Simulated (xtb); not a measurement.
Someone meant to run GFN2-xTB run with xtb on silole (C₄H₆Si), singlet, at a GFN2-xTB geometry, atoms displaced at random by about 0.06 Å a coordinate.

The xtb input:
```
$ xtb mol.xyz --gfn 2 --chrg 0 --uhf 0 --opt --iterations 3 --json

# file mol.xyz
11

C     -1.15114590     0.76260063    -0.46927966
C     -0.04494009     1.31434250    -0.35870597
Si     1.28724161    -0.05214366     0.24570175
C     -0.24206985    -1.33028560     0.14257957
C     -1.38476664    -0.55829857    -0.10339624
H     -2.06147993     1.32283914    -0.62861162
H      0.26853591     2.45159717    -0.54018626
H      1.71347855     0.08367481     1.48290955
H      2.14562397    -0.46373434    -0.80918097
H     -0.20380993    -2.31303470     0.52085359
H     -2.47974958    -1.13043196    -0.20966631
```

The log (banner, timings and long lists left out):

```
          :  Broyden damping             0.4000000          :
          :  net charge                          0          :
          :  unpaired electrons                  0          :
          ...................................................

 iter      E             dE          RMSdq      gap      omega  full diag
   1    -13.4022585 -0.134023E+02  0.624E+00    3.19       0.0  T
   2    -13.4550742 -0.528157E-01  0.320E+00    2.94       1.0  T
   3    -13.4322893  0.227849E-01  0.299E+00    3.08       1.0  T

   *** convergence criteria cannot be satisfied within 3 iterations ***

         #    Occupation            Energy/Eh            Energy/eV
      -------------------------------------------------------------
         1        2.0000           -0.7281460             -19.8139
       ...           ...                  ...                  ...
         7        2.0000           -0.4557801             -12.4024
         8        2.0000           -0.4530982             -12.3294
         9        2.0000           -0.4487507             -12.2111
        10        2.0000           -0.4355876             -11.8529
        11        2.0000           -0.3964864             -10.7889
ERROR STOP

Error termination. Backtrace:
        12        2.0000           -0.3804917             -10.3537
        13        2.0000           -0.3763342             -10.2406 (HOMO)
        14                         -0.2632842              -7.1643 (LUMO)
        15                         -0.2033379              -5.5331
        16                         -0.1726295              -4.6975
        17                         -0.1434626              -3.9038
        18                         -0.0909895              -2.4760
       ...                                ...                  ...
        31                          1.1297355              30.7417
      -------------------------------------------------------------
                  HL-Gap            0.1130501 Eh            3.0762 eV
             Fermi-level           -0.3198092 Eh           -8.7025 eV

########################################################################
[ERROR] Program stopped due to fatal error
-3- Single point calculation terminated
-2- xtb_calculator_singlepoint: Electronic structure method terminated
-1- scf: Self consistent charge iterator did not converge
########################################################################

abnormal termination of xtb
```

Problem. Why isn't this the intended calculation, and what should change?

Solution. --iterations 3 is too few SCF cycles. The run doesn't converge: `-1- scf: Self consistent charge iterator did not converge`. Mend: leave the default.
```diff
-$ xtb mol.xyz --gfn 2 --chrg 0 --uhf 0 --opt --iterations 3 --json
+$ xtb mol.xyz --gfn 2 --chrg 0 --uhf 0 --opt --json
```
The mended run converges to -13.27578 Eh.
